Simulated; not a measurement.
**Abstraction of Cl: C2H2Cl2Si + CHF2 → C2H2ClSi + CHClF2**

Gas-phase species: C2H2Cl2Si `C#C[SiH](Cl)Cl`, singlet; CHF2 (difluoromethyl radical) `F[CH]F`, doublet; C2H2ClSi `C#C[SiH]Cl`, doublet; CHClF2 `FC(F)Cl`, singlet. A radical takes Cl: the energy is the difference in strength between the Si–Cl bond broken and the C–Cl bond made.

Shapes, held fixed at every level: PBE0-D4/def2-TZVP. Programs: an electronic-structure code. The zero-point and thermal change to 298 K, harmonic and unscaled (PBE0-D4/def2-TZVP), is +1.4 kJ/mol.

```json
{"level": "MP2/def2-SVP", "kind": "perturbation theory", "ΔH(298 K) (kJ/mol)": "+111.5", "less CCSD(T)/CBS estimate": "+6.7"}
{"level": "MP2/def2-TZVPP", "kind": "perturbation theory", "ΔH(298 K) (kJ/mol)": "+117.7", "less CCSD(T)/CBS estimate": "+12.9"}
{"level": "SPW92/def2-TZVPP", "kind": "LDA", "ΔH(298 K) (kJ/mol)": "+68.7", "less CCSD(T)/CBS estimate": "-36.1"}
{"level": "wB97M-V/def2-TZVPP", "kind": "range-separated hybrid", "ΔH(298 K) (kJ/mol)": "+103.0", "less CCSD(T)/CBS estimate": "-1.8"}
{"level": "B2PLYP/def2-TZVPP", "kind": "double hybrid", "ΔH(298 K) (kJ/mol)": "+102.6", "less CCSD(T)/CBS estimate": "-2.2"}
{"level": "CCSD(T)/def2-SVP", "kind": "coupled cluster or CI", "ΔH(298 K) (kJ/mol)": "+95.1", "less CCSD(T)/CBS estimate": "-9.7"}
{"level": "CCSD(T)/def2-TZVPP", "kind": "coupled cluster or CI", "ΔH(298 K) (kJ/mol)": "+101.6", "less CCSD(T)/CBS estimate": "-3.2"}
{"level": "CCSD(T)/CBS estimate", "kind": "coupled cluster or CI", "ΔH(298 K) (kJ/mol)": "+104.8", "less CCSD(T)/CBS estimate": "0.0"}
```

The highest level, CCSD(T)/CBS estimate, gives ΔH(298 K) = +104.8 kJ/mol; the levels span +68.7 to +117.7. The column of differences is taken from that level and isn't an error. No measured value is set beside it here. Spin contamination: C2H2ClSi (⟨S²⟩ up to 0.83). Open shells run unrestricted. The CBS estimate extrapolates MP2 from def2-TZVPP and def2-QZVPP and adds CCSD(T) − MP2 in the triple-zeta set, cores frozen.

Timing: 28 timed runs behind this (inputs of 4 to 7 atoms) took 0.7 s to 4.8 min of wall time each (median 12 s), on 2 threads (processor not recorded). Of these: CCSD(T)/def2-SVP single point (4 runs), 0.95 to 9.5 s each; wB97M-V/def2-TZVPP single point (4 runs), 4.8 to 28 s each; MP2/def2-QZVPP single point (4 runs), 8.5 to 67 s each; CCSD(T)/def2-TZVPP single point (4 runs), 12 s to 3.6 min each; PBE0-D4/def2-TZVP vibrational analysis (4 runs), 28 s to 4.8 min each. Each time covers all that its run computed. The program was a development build.
